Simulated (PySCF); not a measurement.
C5H5BBrNO2.
Numbering: `[OH:1][B:2]([OH:3])[c:4]1[cH:5][cH:6][c:7]([Br:8])[cH:9][n:10]1` (hydrogens: H11 on O1; H12 on O3; H13 on C5; H14 on C6; H15 on C9)

Geometry (PBE0-D3(BJ)/def2-SVP, Å), atoms numbered from 1 in this order:
```xyz
15
C5H5BBrNO2 angstrom
O     -2.461   -1.430    1.037
B     -1.980   -0.912   -0.109
O     -2.725   -0.990   -1.242
C     -0.535   -0.243   -0.026
C      0.157    0.366   -1.077
C      1.424    0.902   -0.858
C      1.958    0.808    0.423
Br     3.664    1.494    0.810
C      1.209    0.191    1.431
N      0.007   -0.313    1.204
H     -1.782   -1.280    1.718
H     -2.307   -0.594   -2.009
H     -0.283    0.428   -2.077
H      1.987    1.382   -1.661
H      1.613    0.111    2.446
```

Level: CAM-B3LYP/def2-SVPD in PySCF, non-relativistic, on one gas-phase PBE0-D3(BJ)/def2-SVP geometry that isn't relaxed in the solvent. The solvent is an IEF-PCM continuum (van der Waals radii × 1.2), and excitations are vertical TDDFT with non-equilibrium linear response and a frozen core. The model holds no explicit solvent molecules, cavitation or dispersion. Spin–orbit coupling is left out although an atom past zinc is present.

Gas-phase singlets (H = HOMO, L = LUMO):

| state | E (eV) | λ (nm) | f | leading configurations |
| --- | --- | --- | --- | --- |
| S1 | 4.867 | 255 | 0.003 | H-1→L 92% |
| S2 | 5.153 | 241 | 0.095 | H→L 52%, H→L+1 28% |
| S3 | 5.287 | 235 | 0.001 | H-1→L+1 93% |
| S4 | 5.647 | 220 | 0.231 | H→L+1 47%, H→L 39% |
| S5 | 5.897 | 210 | 0.000 | H→L+2 59%, H→L+3 26% |

**Question.** What are the lowest 5 singlets in acetone (ε = 20.49)?

**Answer.** 
| state | E (eV) | λ (nm) | f | leading configurations | change by rank (eV) |
| --- | --- | --- | --- | --- | --- |
| S1 | 4.927 | 252 | 0.004 | H-1→L 92% | +0.060 |
| S2 | 5.151 | 241 | 0.169 | H→L 58%, H→L+1 23% | -0.002 |
| S3 | 5.424 | 229 | 0.001 | H-1→L+1 92% | +0.137 |
| S4 | 5.620 | 221 | 0.260 | H→L+1 48%, H→L 35% | -0.027 |
| S5 | 5.952 | 208 | 0.000 | H→L+2 52%, H→L+3 31% | +0.055 |

**Question.** How do the frontier levels move from gas to acetone?

**Answer.** 
```
orbital  gas (eV)  solvent (eV)  change (eV)                   Löwdin shares, gas               Löwdin shares, solvent
 LUMO+2      0.32          0.62        +0.30   Br8 34 %, B2 16 %, C7 9 %, H13 7 %    Br8 32 %, B2 27 %, C7 8 %, O3 5 %
 LUMO+1     -0.36         -0.01        +0.35  C5 22 %, C9 21 %, C6 13 %, N10 12 %  C9 22 %, C5 21 %, C6 14 %, N10 13 %
   LUMO     -0.77         -0.52        +0.25  C4 18 %, N10 18 %, C7 16 %, C6 16 %  C4 19 %, N10 17 %, C7 16 %, C6 14 %
   HOMO     -8.92         -8.68        +0.24  Br8 35 %, C7 17 %, C4 14 %, C9 11 %  Br8 33 %, C7 18 %, C4 15 %, C9 12 %
 HOMO-1     -9.54         -9.35        +0.19   N10 48 %, C4 10 %, C9 9 %, Br8 8 %    N10 48 %, C4 9 %, C9 9 %, Br8 9 %
 HOMO-2    -10.17         -9.83        +0.34  C5 25 %, C6 23 %, N10 15 %, C9 11 %  C5 25 %, C6 24 %, N10 15 %, C9 10 %
 HOMO-3    -10.32        -10.11        +0.21                     Br8 76 %, C7 8 %                     Br8 76 %, C7 8 %
```

The HOMO–LUMO gap goes from 8.15 to 8.16 eV.

The run took 2.3 min on one thread of an Arm Neoverse N1, on a shared host, and the process peaked at 1.6 GiB of memory. This is the whole response run at CAM-B3LYP/def2-SVPD in acetone, SCF included.
